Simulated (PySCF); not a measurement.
Members of one series of related molecules.

All values: CAM-B3LYP/def2-SVPD (PySCF) at PBE0-D3(BJ)/def2-SVP geometries, gas phase, one conformer each. Core orbitals are frozen in the response; Δα² is half the sum of the squared differences of the principal polarisabilities.

Problem. Rank by vertical ionisation energy (ΔSCF), highest first.
A. `CC(=O)CS`
B. `S=C(C)CS`
C. `CC#CCS`
D. `SC/C=N/[H]`
E. `OB(O)CS`

Solution. D (9.59 eV), A (9.46 eV), C (9.17 eV), E (9.03 eV), B (8.70 eV).

Problem. Rank by HOMO–LUMO gap, lowest first.
A. `CC(=S)CS`
B. `OB(O)CS`
C. `CC(=O)CS`
D. `[H]/N=C/CS`
E. `SCC#CC`

Solution. A (6.68 eV), B (8.05 eV), C (8.64 eV), D (8.97 eV), E (9.17 eV).

Problem. Rank by dipole moment, highest first.
A. `[CH3:1][C:2](=[S:3])[CH2:4][SH:5]` with C1–C2–C4–S5 74°, C2–C4–S5–H 62°
B. `[H]/[N:1]=[CH:2]/[CH2:3][SH:4]` with N1–C2–C3–S4 115°, C2–C3–S4–H -63°
C. `[NH2:1][C:2](=[O:3])[CH2:4][SH:5]` with N1–C2–C4–S5 -21°, C2–C4–S5–H -71°
D. `[CH3:1][C:2](=[O:3])[CH2:4][SH:5]` with C1–C2–C4–S5 -77°, C2–C4–S5–H -61°
E. `[OH:1][B:2]([OH:3])[CH2:4][SH:5]` with H–O1–B2–O3 -2°, O1–B2–O3–H 3°, O1–B2–C4–S5 -75°, B2–C4–S5–H 59°

Solution. E (3.44 D), C (2.80 D), D (2.14 D), A (1.83 D), B (1.41 D).

All values together:

| SMILES | formula | μ (D) | HOMO (eV) | LUMO (eV) | α (Å³) | Δα (Å³) | electrons | α per electron (Å³) | ΔSCF removal energy (eV) |
| --- | --- | --- | --- | --- | --- | --- | --- | --- | --- |
| C/N=C/CS | C3H7NS | 1.36 | -8.42 | 0.57 | 10.33 | 4.70 | 48 | 0.215 | 9.38 |
| [H]/N=C/CS | C2H5NS | 1.41 | -8.53 | 0.44 | 8.18 | 3.07 | 40 | 0.204 | 9.59 |
| CC(=O)CS | C3H6OS | 2.14 | -8.51 | 0.14 | 9.06 | 2.07 | 48 | 0.189 | 9.46 |
| NC(=O)CS | C2H5NOS | 2.80 | -8.61 | 0.63 | 8.55 | 3.03 | 48 | 0.178 | 9.59 |
| CC(=S)CS | C3H6S2 | 1.83 | -7.91 | -1.23 | 11.96 | 4.51 | 56 | 0.214 | 8.70 |
| CC#CCS | C4H6S | 1.81 | -8.24 | 0.93 | 10.59 | 6.35 | 46 | 0.230 | 9.17 |
| OB(O)CS | CH5BO2S | 3.44 | -7.96 | 0.09 | 8.35 | 2.06 | 48 | 0.174 | 9.03 |

Conformers: `[CH3:1]/[N:2]=[CH:3]/[CH2:4][SH:5]` with N2–C3–C4–S5 115°, C3–C4–S5–H -63°; `[H]/[N:1]=[CH:2]/[CH2:3][SH:4]` with N1–C2–C3–S4 115°, C2–C3–S4–H -63°; `[CH3:1][C:2](=[O:3])[CH2:4][SH:5]` with C1–C2–C4–S5 -77°, C2–C4–S5–H -61°; `[NH2:1][C:2](=[O:3])[CH2:4][SH:5]` with N1–C2–C4–S5 -21°, C2–C4–S5–H -71°; `[CH3:1][C:2](=[S:3])[CH2:4][SH:5]` with C1–C2–C4–S5 74°, C2–C4–S5–H 62°; `[CH3:1][C:2]#[C:3][CH2:4][SH:5]` with C3–C4–S5–H 58°; `[OH:1][B:2]([OH:3])[CH2:4][SH:5]` with H–O1–B2–O3 -2°, O1–B2–O3–H 3°, O1–B2–C4–S5 -75°, B2–C4–S5–H 59°.

Problem. By how much does the ΔSCF value exceed −ε(HOMO) over the species that have both?

Solution. By 0.79 to 1.07 eV, 0.96 eV on average, over 7 species.

Run times: 7 timed runs behind this (TDDFT CAM-B3LYP/def2-SVPD; inputs of 9 to 12 atoms) needed 28 s to 2 min of wall time each (median 90 s), on one thread (processor not recorded).
